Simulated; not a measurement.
Species: the terbium ion Tb2+. Configuration: [Xe] 4f9. Method: scalar-relativistic Kohn-Sham, PBE, spin-unpolarised, spherical densities, point nucleus; computed with a radial shooting solver on a logarithmic mesh with Libxc functionals.

Local quantities along the radius. ELF = 1/(1 + alpha^2) is the electron localisation function; alpha = (tau - tau_W)/tau_unif compares the Pauli kinetic energy density with that of the uniform gas; r v_xc is r times the local exchange-correlation potential (hartree bohr). tau is taken from the large components.

r (bohr)	ELF	alpha	r v_xc
0.001645	0.999	0.02569	-0.1493
0.002229	0.999	0.02831	-0.1773
0.003021	0.999	0.03279	-0.2137
0.004062	0.998	0.04018	-0.2573
0.005505	0.997	0.05356	-0.3100
0.007461	0.994	0.07901	-0.3684
0.01011	0.983	0.1323	-0.4273
0.0137	0.938	0.2568	-0.4788
0.01857	0.760	0.5627	-0.5152
0.02517	0.430	1.152	-0.5371
0.03411	0.337	1.403	-0.5785
0.04623	0.559	0.8884	-0.7182
0.06266	0.741	0.5911	-0.8577
0.08492	0.621	0.7816	-0.9039
0.1142	0.346	1.374	-0.8923
0.1547	0.530	0.9424	-1.069
0.2097	0.742	0.5892	-1.224
0.2842	0.426	1.161	-1.097
0.3852	0.307	1.503	-1.089
0.522	0.710	0.6385	-1.368
0.7075	0.583	0.8453	-1.304
0.9588	0.315	1.476	-1.112
1.299	0.512	0.9771	-1.127
1.761	0.601	0.8140	-1.025
2.368	0.301	1.525	-0.7288
3.209	0.027	6.046	-0.5206
4.349	0.000	46.19	-0.3066
5.894	0.000	453.2	-0.1195

On this mesh the ELF has minima near r = 0.034, 0.11, 0.33, 0.96 bohr, which separate the shells, and maxima near 0.063 (0.74), 0.21 (0.74), 0.52 (0.71), 1.5 (0.61).

The calculation behind this took 0.17 s on one thread of Intel Xeon Platinum 8488C. The host was shared with other jobs, which can slow a run.
